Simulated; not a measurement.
`C[CH2][GeH2][Cl]` → `C[CH2][Ge][Cl]` + H₂ at 298.15 K and 1 bar (germylene formation by 1,1-elimination).

Gas-phase electronic energies from the program, PBE0-D4/def2-TZVP geometries. CCSD(T)/CBS is the MP2 limit (def2-TZVPP, def2-QZVPP) plus CCSD(T) − MP2 in def2-TZVPP, frozen cores. This one scheme is used for every species. For Ge outer-core shells are correlated without core-valence functions, which leaves a few kJ/mol of doubt a bond. Scalar relativity is left out up to krypton. Each species was taken in one conformer, which may not be the lowest.

| species | CCSD(T)/CBS energy (Eh) | H − E (kJ/mol) | S (J/(mol·K)) |
| --- | --- | --- | --- |
| `C[CH2][GeH2][Cl]` | -2616.25437 | 236.8 | 344.1 |
| `C[CH2][Ge][Cl]` | -2615.03092 | 190.2 | 345.6 |
| H₂ | -1.17544 | 35.1 | 130.4 |

H − E and S are ideal-gas, rigid-rotor, harmonic terms from PBE0-D4/def2-TZVP, for one conformer and one mirror image of each species. For small species the MP2-based limit differs from directly extrapolated CCSD(T) by up to some mEh (0.8 for H₂); such offsets cancel only in part. 1 Eh = 2625.50 kJ/mol, R = 8.31446 J/(mol·K).

Q: By hand: ΔE, ΔH, ΔS and ΔG.

A: ΔE = (-2615.03092) + (-1.17544) − (-2616.25437) = 0.04801 Eh = 126.1 kJ/mol. Δ(H − E) = 190.2 + 35.1 − 236.8 = -11.5, so ΔH = 114.6 kJ/mol. ΔS = 345.6 + 130.4 − 344.1 = 131.9 J/(mol·K). ΔG = 114.6 − 298.15 × (131.9)/1000 = 75.3 kJ/mol.

Q: By hand: the equilibrium constant, and the temperature at which ΔG would vanish if ΔH and ΔS stayed fixed.

A: log₁₀ K = −ΔG/(RT ln 10) = -13.2. ΔG = 0 at ΔH/ΔS = 869 K.

The number of gas molecules changes by +1, which sets the sign of ΔS. A doubt of 5 kJ/mol in ΔE shifts log₁₀ K by 0.9 here. Other conformers and mirror images would add mixing entropy, several J/(mol·K) or more a flexible species. Modes under 60 cm⁻¹, often nearly free rotors, make the harmonic entropy too high. These are equilibria of isolated gas molecules and say nothing of rates. Largest T1 diagnostic: 0.012 (customary marks: 0.02 for closed shells, 0.045 for open ones).

Wall times of runs on species here (2 to 11 atoms): CCSD(T)/def2-QZVPP single point, 0.15 s on 2 threads; PBE0-D4/def2-TZVPP single point (3 runs), 0.05 to 2.9 s each on 2 to 4 threads; PBE0-D4/def2-TZVP relaxation (3 runs), 0.15 to 41 s each on 2 to 4 threads; MP2/def2-QZVPP single point (2 runs), 19 to 21 s each on 4 threads; CCSD(T)/def2-TZVPP single point (3 runs), 0.1 s to 2.5 min each on 2 to 4 threads; PBE0-D4/def2-TZVP vibrational analysis (3 runs), 0.15 s to 2.3 min each on 2 to 4 threads. The processor wasn't recorded. The program was a development build.
